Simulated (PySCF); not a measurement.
BH5N, SMILES B[NH3+], charge +1.

The structure is a stationary point at ωB97X-D3(BJ)/def2-TZVP. The isomer is the one that the SMILES or the coordinates give; other isomers of the formula were not compared.

Two levels are set side by side: TDDFT-PBE/def2-TZVPD (PySCF) and TDDFT-PBE0/def2-TZVPD (PySCF). Vertical, same geometry. The lowest singlet is HOMO→LUMO 100 % with PBE and HOMO→LUMO 100 % with the other functional; the lowest singlets and triplets are paired by order. The first bright states are different transitions, mainly HOMO-1→LUMO+1 with PBE0 and HOMO→LUMO+3 with PBE, so no difference is given for them. Differences are taken from unrounded values.

| quantity | TDDFT-PBE0 | TDDFT-PBE | TDDFT-PBE minus TDDFT-PBE0 |
|---|---|---|---|
| lowest singlet excitation (eV) | 6.17 | 5.89 | -0.28 |
| lowest triplet excitation (TDA) (eV) | 5.24 | 5.02 | -0.22 |
| first bright state (f over 0.05) (eV) | 11.06 | 10.26 | – |
| its oscillator strength | 0.05 | 0.06 | – |

Functionals without exact exchange tend to place singlet excitations lower, as here. Differences between two approximate levels are no errors against the true value.

Rough cost on one machine, each run with all the roots and properties that it gave: TDDFT-PBE0 against TDDFT-PBE about 3 times.
